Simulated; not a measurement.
Problem. Coulomb parameter of the 4f shell of the thulium ion Tm2+ in the model configuration [Xe] 4f12 5d1, as a second difference U = [E(n + 1) + E(n - 1) - 2 E(n)] / (1)^2 with all orbitals relaxed. "Bare": the charge of the atom changes with n. "Screened": the 5d shell takes up the change at fixed total charge, which measures U(4f,4f) + U(5d,5d) - 2 U(4f,5d). Calculated with a radial shooting solver on a logarithmic mesh with Libxc functionals: scalar-relativistic Kohn-Sham, r2SCAN, spin-unpolarised, spherical densities, finite nucleus; meta-GGA in the generalised Kohn-Sham scheme; Fermi nuclear charge, rms radius 5.2256 fm. Estimate both.

Solution. U(bare) = 17.715 eV, U(screened by 5d) = 5.204 eV, against the Slater integral F0(4f,4f) = 33.851 eV with frozen orbitals.

Cost: 5 timed runs behind this took 0.16 to 0.21 s of wall time each (median 0.17 s), on one thread (processor not recorded).
